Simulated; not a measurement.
The nobelium ion No94+, configuration [He] 2s1.5 2p4 3d0.5 (fractional occupations, a model configuration). Calculated with a radial shooting solver on a logarithmic mesh with Libxc functionals: Dirac Kohn-Sham, LDA (Slater exchange, Perdew-Zunger correlation), spin-unpolarised, spherical densities, finite nucleus; open shells fill j = l - 1/2 first; Fermi nuclear charge, rms radius 5.9 fm (estimated from 0.836 A^(1/3) + 0.57 fm).

Radial electron density D(r) = 4 pi r^2 rho(r):

| r (bohr) | D(r) (e/bohr) |
|---|---|
| 0.001142 | 43.69 |
| 0.001417 | 55.38 |
| 0.001745 | 68.64 |
| 0.002148 | 83.74 |
| 0.002666 | 100.8 |
| 0.003283 | 117.8 |
| 0.004042 | 133.6 |
| 0.004976 | 146.6 |
| 0.006176 | 154.6 |
| 0.007604 | 155.3 |
| 0.009362 | 148.3 |
| 0.01162 | 134.9 |
| 0.01431 | 120.2 |
| 0.01761 | 109.3 |
| 0.02186 | 106.5 |
| 0.02691 | 111.2 |
| 0.03314 | 115.6 |
| 0.04113 | 109.6 |
| 0.05063 | 88.79 |
| 0.06234 | 58.99 |
| 0.07737 | 30.83 |
| 0.09526 | 13.94 |
| 0.1173 | 6.006 |
| 0.1456 | 2.456 |
| 0.1792 | 0.8414 |
| 0.2207 | 0.1877 |
| 0.2739 | 0.02097 |
| 0.3372 | 0.001174 |

D(r) has 2 maxima, at r = 0.00696, 0.0337 bohr, and minima at 0.0208 bohr, inside which lie 2.49 electrons.

Cost: the calculation behind this took 0.07 s on one thread of Arm Neoverse N1. The host was shared, so the time is rough.
